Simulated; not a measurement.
The numbers below are computed, except where a source is named.
Coulomb parameter of the 6d shell of the seaborgium ion Sg2+ in the model configuration [Rn] 5f14 6d3 7s1, as a second difference U = [E(n + 0.25) + E(n - 0.25) - 2 E(n)] / (0.25)^2 with all orbitals relaxed. "Bare": the charge of the atom changes with n. "Screened": the 7s shell takes up the change at fixed total charge, which measures U(6d,6d) + U(7s,7s) - 2 U(6d,7s). Code: a radial shooting solver on a logarithmic mesh with Libxc functionals. Model: scalar-relativistic Kohn-Sham, PBEsol, spin-unpolarised, spherical densities, finite nucleus; Fermi nuclear charge, rms radius 5.97 fm (estimated from 0.836 A^(1/3) + 0.57 fm).

case                      configuration  E - E(n) (eV)
start                 [Rn] 5f14 6d3 7s1          0.000
bare +0.25         [Rn] 5f14 6d3.25 7s1         -4.747
bare -0.25         [Rn] 5f14 6d2.75 7s1          5.364
screened +0.25  [Rn] 5f14 6d3.25 7s0.75          0.408
screened -0.25  [Rn] 5f14 6d2.75 7s1.25         -0.385

U(bare) = 9.861 eV, U(screened by 7s) = 0.372 eV, against the Slater integral F0(6d,6d) = 11.975 eV with frozen orbitals.

Timing: 5 timed runs behind this needed 0.2 to 0.21 s of wall time each (median 0.21 s), on one thread (processor not recorded).
